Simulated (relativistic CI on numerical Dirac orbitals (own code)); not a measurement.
Sg⁷⁺: computed level list

Calculated at this level of theory: Dirac-Coulomb-Breit CI, orbitals from a KLI potential per configuration, QED by a radiative potential, unscaled Slater integrals (own radial code, finite nucleus).

Configurations in the expansion (outside the closed core [Xe] 4f14 5d10): 5f13 6s2 6p6, 5f14 6s2 6p5, 5f13 6s2 6p5 6d, 5f12 6s2 6p6 6d, 5f12 6s2 6p6 7s, 5f13 6s2 6p5 6f, 5f12 6s2 6p6 5g, 5f13 6s2 6p5 7s, 5f14 6s 6p6, 5f13 6s 6p6 6d, 5f12 6s2 6p6 7p, 5f13 6s2 6p5 6g. Double excitations out of closed p, d and f shells are left out; levels of such configurations are missing from the list, as are those of other unlisted configurations, and high levels can miss mixing partners.

The lowest level is 5f13 6s2 6p6 2F°_7/2, with 100 % of that term; Hund's rules for 5f13 6s2 6p6 give 2F° with J = 7/2, in agreement.

```
No.    Configuration  Term     J  E (cm⁻¹)    %  Landé g  Lifetime (s)
  1     5f13 6s2 6p6   2F°   7/2         0  100    1.142              
  2     5f14 6s2 6p5   2P°   3/2     22218  100    1.333              
  3     5f13 6s2 6p6   2F°   5/2     29268  100    0.855      2.59e-03
  4     5f14 6s2 6p5   2P°   1/2    251945  100    0.665      3.39e-06
  5  5f13 6s2 6p5 6d    4D   7/2    282077   57    1.304      4.90e-07
  6  5f12 6s2 6p6 6d    4F   9/2    283736   65    1.283      1.84e-05
  7  5f13 6s2 6p5 6d    4D   7/2    287349   27    1.208      1.65e-07
  8  5f13 6s2 6p5 6d    4D   5/2    290710   18    1.144      1.22e-08
  9  5f13 6s2 6p5 6d    4G   9/2    290926   31    1.146      4.52e-08
 10  5f12 6s2 6p6 6d    4G  11/2    292215   42    1.188              
 11  5f13 6s2 6p5 6d    4P   5/2    293312   40    1.356      1.21e-08
 12  5f12 6s2 6p6 6d    2K  15/2    293681   49    1.085              
 13  5f13 6s2 6p5 6d    2H   9/2    294311   22    1.075      3.45e-08
 14  5f13 6s2 6p5 6d    2G   7/2    294570   39    1.017      4.08e-07
 15  5f13 6s2 6p5 6d    2P   3/2    295145   38    1.338      8.98e-09
 16  5f13 6s2 6p5 6d    4I  13/2    296851   22    1.116              
 17  5f12 6s2 6p6 6d    2H  11/2    297053   23    1.087              
 18  5f13 6s2 6p5 6d    2D   5/2    299458   17    1.150      1.42e-08
 19  5f13 6s2 6p5 6d    4D   7/2    302345   34    1.230      2.55e-07
 20  5f13 6s2 6p5 6d    2H  11/2    303953   26    1.135              
 21  5f13 6s2 6p5 6d    2I  13/2    304189   28    1.125              
 22  5f13 6s2 6p5 6d    4F   9/2    307382   33    1.149      1.99e-08
 23  5f12 6s2 6p6 6d    2D   3/2    307480   38    0.954      7.77e-08
 24  5f12 6s2 6p6 6d    4P   5/2    307483   17    1.115      1.17e-08
 25  5f13 6s2 6p5 6d    4I  15/2    308288   78    1.189      4.96e-02
 26  5f13 6s2 6p5 6d    2S   1/2    308945   41    1.553      5.44e-08
 27  5f13 6s2 6p5 6d    4G  11/2    309691   43    1.179              
 28  5f12 6s2 6p6 6d    4F   7/2    309923   28    1.157      8.55e-09
 29  5f13 6s2 6p5 6d    4F   9/2    310560   46    1.195      7.66e-07
 30  5f12 6s2 6p6 6d    2I  11/2    311982   22    1.106
```

Energies count from the lowest computed level; ° marks odd parity; lifetimes are radiative, by E1, M1, E2 decay to levels of this space only; some are left blank where a channel outside the calculation adds to the decay or the decay crosses a small, uncertain gap.

The mean weight of the leading LS term, summed over parents, in these 30 levels is 44 %, and that of the leading jj configuration (from the same eigenvectors) 69 %, so jj coupling describes them better and the LS labels are nominal.

At this charge configurations can still be misplaced by up to about 7 % of their energy. Levels and lines within the n = 5 or 6 shells can be off by up to 10 % or somewhat more, and those that change n by about 2 %, since core polarisation is missing. Levels that differ in their count of f electrons can be misplaced by several ten thousand cm⁻¹, since the correlation energy of f electrons is missing or only estimated; rates across such gaps can be off by orders of magnitude.

LS names give the leading component of a level, which can be under half, so a name can repeat, a term be missing and a line seem to break the LS rules.

The calculation behind this needed 2.6 s (wall time) on one thread of AMD EPYC 7R43 (Zen 3). The host was shared with other jobs, which can slow a run.
